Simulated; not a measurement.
Th+, configuration [Rn] 7s2 7p1 (not the ground configuration).

Method: scalar-relativistic Kohn-Sham, r2SCAN, spin-polarised, spherical densities, finite nucleus; open shells are filled with parallel spins first (spin-orbit coupling, left out, can overturn this in heavy ions); meta-GGA in the generalised Kohn-Sham scheme; Fermi nuclear charge, rms radius 5.7848 fm; computed with a radial shooting solver on a logarithmic mesh with Libxc functionals.

Energy parts (hartree):
| part | energy |
|---|---|
| total | -26436.2414 |
| kinetic | 30783.3453 |
| electron-nucleus | -66604.0059 |
| Hartree | 9837.8309 |
| exchange-correlation | -453.4117 |

Orbitals (lengths in bohr, moments of r in powers of bohr; <r^-3> diverges for s and p1/2; r(90%) holds 90 % of the orbital's charge):
orbital  occ.  eigenvalue (hartree)  <r^-3>      <r>  r(90%)
1s up       1             -4044.161       -  0.01410  0.0261
1s down     1             -4044.160       -  0.01410  0.0261
2s up       1             -751.5888       -  0.05922  0.0924
2s down     1             -751.5887       -  0.05922  0.0924
2p up       3             -629.3213   43300  0.05487  0.0897
2p down     3             -629.3211   43300  0.05487  0.0897
3s up       1             -189.2023       -   0.1526   0.224
3s down     1             -189.2022       -   0.1526   0.224
3p up       3             -154.9321   10440   0.1564   0.234
3p down     3             -154.9319   10440   0.1564   0.234
3d up       5             -124.0327    1179   0.1423   0.220
3d down     5             -124.0326    1179   0.1423   0.220
4s up       1             -48.17706       -   0.3317   0.474
4s down     1             -48.17680       -   0.3317   0.474
4p up       3             -36.92883    2707   0.3561   0.514
4p down     3             -36.92858    2707   0.3561   0.514
4d up       5             -25.17592   277.7   0.3705   0.548
4d down     5             -25.17563   277.7   0.3705   0.548
4f up       7             -12.61397   61.05   0.3703   0.576
4f down     7             -12.61365   61.06   0.3703   0.576
5s up       1             -10.95198       -   0.6992   0.987
5s down     1             -10.95130       -   0.6992   0.987
5p up       3              -7.52912   613.5   0.7854    1.12
5p down     3              -7.52866   613.4   0.7854    1.12
5d up       5              -3.79128   50.89   0.9289    1.35
5d down     5              -3.79049   50.91   0.9287    1.35
6s up       1              -2.10400       -    1.532    2.17
6s down     1              -2.10128       -    1.534    2.17
6p up       3              -1.24491   107.6    1.842    2.63
6p down     3              -1.24444   107.0    1.846    2.64
6d up       0              -0.41198   5.250    2.795    4.22
6d down     0              -0.40628   5.500    2.720    4.06
7s up       1              -0.42877       -    3.739    5.31
7s down     1              -0.40916       -    3.612    5.11
7p up       1              -0.26565   14.77    4.594    6.49
7p down     0              -0.22706   17.49    4.398    6.20

The highest occupied level is 7p up at -7.229 eV. The configuration is held as typed, so some empty levels lie below it. Spin moment in Bohr magnetons: 1. The electron density at the nucleus is 5.726e+06 e/bohr^3 (large components only). Summed over all electrons, <r^2> = 102.0 bohr^2, which gives a Langevin (diamagnetic) susceptibility term of -80.8 x 10^-6 cm^3/mol. The density falls to 0.001 e/bohr^3 at r = 5.49 bohr.

Run time: the run behind this needed 0.29 s of wall time on one thread of AMD EPYC 7R43. The host was shared with other jobs, which can slow a run.
